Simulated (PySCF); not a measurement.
Two species compared at the same levels of theory.

First species: [WH(CO)5]-, C5HO5W (charge -1 and singlet state).
SMILES: `[H][W-](<-[C-]#[O+])(<-[C-]#[O+])(<-[C-]#[O+])(<-[C-]#[O+])<-[C-]#[O+]`

Second species: C5H12S2Si.
SMILES: `[C@@H]1(S[SiH3])SCCCC1`

Levels: PBE0/def2-SVPD for HOMO energy, LUMO energy, HOMO–LUMO gap and static isotropic polarisability; TDDFT PBE0/def2-SVPD for lowest singlet excitation; TDA PBE0/def2-SVPD for lowest triplet excitation (Tamm–Dancoff). Geometries: PBE0-D3(BJ)/def2-SVP. All species are isolated and taken at one optimised geometry (atoms past krypton carry core potentials, spin–orbit coupling is left out). Electronic properties by PySCF.

Task: Which of the two has the higher static isotropic polarisability, and by how much?

Result: The first: 144.4 au against 127.5 au, a difference of 16.9 au.

Task: Which of the two has the higher S1 energy, and by how much?

Result: The second: 5.25 eV against 3.22 eV, a difference of 2.03 eV.

Task: Which of the two has the higher T1 energy, and by how much?

Result: The second: 4.81 eV against 3.05 eV, a difference of 1.76 eV.

Task: Which has the higher LUMO energy?

Result: The first: 2.57 eV against 0.03 eV, a difference of 2.54 eV.

Task: Which of the two has the higher HOMO–LUMO gap, and by how much?

Result: The second: 6.60 eV against 4.73 eV, a difference of 1.87 eV.

Task: Which of the two has the higher HOMO energy, and by how much?

Result: The first: -2.16 eV against -6.57 eV, a difference of 4.41 eV.

On the first: The vertical singlet–triplet gap S1 − T1 is 0.17 eV (TDDFT singlet less Tamm–Dancoff triplet). S1 lies 1.51 eV below the HOMO–LUMO gap. Atoms past krypton carry effective core potentials; spin–orbit coupling is left out. The geometry's basis has no diffuse functions, a weakness for an anion.

On the second: The polarisability is 18.90 Å³ as a volume (1 au = 0.148185 Å³), or 1.45 au for each of the 88 electrons. No computed singlet falls in the visible range (750 to 380 nm, 1.65 to 3.26 eV); S1 lies 1.99 eV above its blue end.

Of two timed runs behind this (TDDFT PBE0/def2-SVPD; inputs of 12 to 20 atoms), the shorter took 95 s of wall time and the longer 11 min, on one thread of Arm Neoverse N1 or Arm Neoverse V1. The hosts were shared with other jobs.
